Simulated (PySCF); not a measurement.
Compound: C9H14Se.
Atom-mapped SMILES: `[CH3:1][Se:2]/[C:3]1=[CH:4]/[CH2:5][CH2:6]/[CH:7]=[CH:8]\[CH2:9][CH2:10]1` (hydrogens: H11, H12, H13 on C1; H14 on C4; H15, H16 on C5; H17, H18 on C6; H19 on C7; H20 on C8; H21, H22 on C9; H23, H24 on C10)

Computed by this run: PBE0-D3(BJ)/def2-SVP geometry optimisation, gas phase (PySCF); density fitting, grid level 2; the optimiser is geomeTRIC in internal coordinates, started from a GFN2-xTB structure.

Step 0: E = -74876.4545 eV
```
atom  x, y, z in Å  |  force x, y, z in eV/Å
C1      3.7636   -0.2746   -0.5350   -0.608   0.398   0.125
Se2     2.6043    1.2862   -0.4249   -0.151   0.058   0.019
C3      0.9512    0.5539    0.2445    0.802   0.567  -0.165
C4      0.7980   -0.7367    0.5127   -0.339  -0.476   0.361
C5     -0.4792   -1.3617    0.9905    0.133   0.086  -0.503
C6     -1.5327   -1.4565   -0.1403   -0.139   0.235   0.419
C7     -2.5967   -0.4105    0.0049    0.160  -0.651  -0.124
C8     -2.4395    0.8794   -0.2503    0.279   0.511  -0.324
C9     -1.1733    1.5213   -0.7335   -0.140  -0.122   0.441
C10    -0.1067    1.6108    0.3810    0.247  -0.113  -0.502
H11     3.3342   -1.0042   -1.2177   -0.095  -0.306  -0.222
H12     3.8996   -0.6993    0.4568    0.080  -0.214   0.319
H13     4.7179    0.0751   -0.9208    0.312   0.158  -0.137
H14     1.6184   -1.4218    0.3547    0.415  -0.256  -0.112
H15    -0.2585   -2.3617    1.3667    0.050  -0.248   0.190
H16    -0.8986   -0.7790    1.8147   -0.139   0.060   0.311
H17    -1.0266   -1.3440   -1.1024    0.142  -0.074  -0.296
H18    -1.9964   -2.4435   -0.1226   -0.140  -0.296  -0.074
H19    -3.5504   -0.7590    0.3786   -0.486  -0.056   0.187
H20    -3.2697    1.5517   -0.0784   -0.445   0.236   0.126
H21    -0.7590    0.9551   -1.5717    0.150  -0.071  -0.293
H22    -1.3997    2.5257   -1.0925   -0.044   0.268  -0.179
H23    -0.5928    1.5231    1.3559   -0.068   0.052   0.307
H24     0.3810    2.5899    0.3367    0.024   0.256   0.125
```

**Question.** Estimate the geometry and energy of step 1. (The exact step hangs on the optimiser's Hessian estimate; all steps are aligned on step 0, rigid shifts and turns removed.)

**Answer.** E = -74876.5395 eV, largest force 0.257 eV/Å
```
atom  x, y, z in Å  |  force x, y, z in eV/Å
C1      3.6849   -0.2541   -0.5682    0.209  -0.012  -0.015
Se2     2.5989    1.3314   -0.3991    0.067  -0.059  -0.014
C3      1.0044    0.5663    0.2817   -0.254   0.032   0.024
C4      0.8301   -0.7374    0.5512    0.140   0.018  -0.031
C5     -0.4601   -1.3612    1.0033   -0.062  -0.024   0.084
C6     -1.5323   -1.4743   -0.1125    0.048  -0.067  -0.062
C7     -2.5978   -0.4197   -0.0386   -0.075   0.027   0.035
C8     -2.4279    0.8810   -0.3015   -0.076   0.008   0.041
C9     -1.1409    1.5289   -0.7227    0.049   0.036  -0.090
C10    -0.0796    1.6097    0.4018   -0.004   0.023   0.086
H11     3.2370   -0.9731   -1.2696   -0.026   0.042   0.023
H12     3.8383   -0.7252    0.4141   -0.011   0.015  -0.047
H13     4.6578    0.0761   -0.9624   -0.050  -0.037   0.022
H14     1.6655   -1.4276    0.3970   -0.029   0.021  -0.008
H15    -0.2376   -2.3667    1.3946   -0.008   0.041  -0.018
H16    -0.8921   -0.7942    1.8475    0.027  -0.032  -0.017
H17    -1.0196   -1.4238   -1.0906   -0.037  -0.030   0.032
H18    -2.0090   -2.4660   -0.0659    0.018   0.027   0.011
H19    -3.5909   -0.7448    0.2965    0.037   0.013  -0.031
H20    -3.2917    1.5440   -0.1669    0.031  -0.028  -0.019
H21    -0.6986    0.9828   -1.5756   -0.023   0.040   0.021
H22    -1.3565    2.5447   -1.0886    0.011  -0.033   0.009
H23    -0.5764    1.5116    1.3832    0.032   0.003  -0.044
H24     0.3825    2.6112    0.3989   -0.017  -0.025   0.006
```

The energy changes by -0.0850 eV. The first-order estimate −F·Δx gives -0.1902 eV and the mean of the old and new forces, exact on a quadratic surface, -0.0834 eV. The step makes an angle of 76° with the force vector and moves no atom by more than 0.115 Å.

The cost below is that of the whole optimisation. Hardware: one thread, Arm Neoverse V2 (aarch64) (shared host). Cost: 4.1 min, 1.1 GiB resident at most.
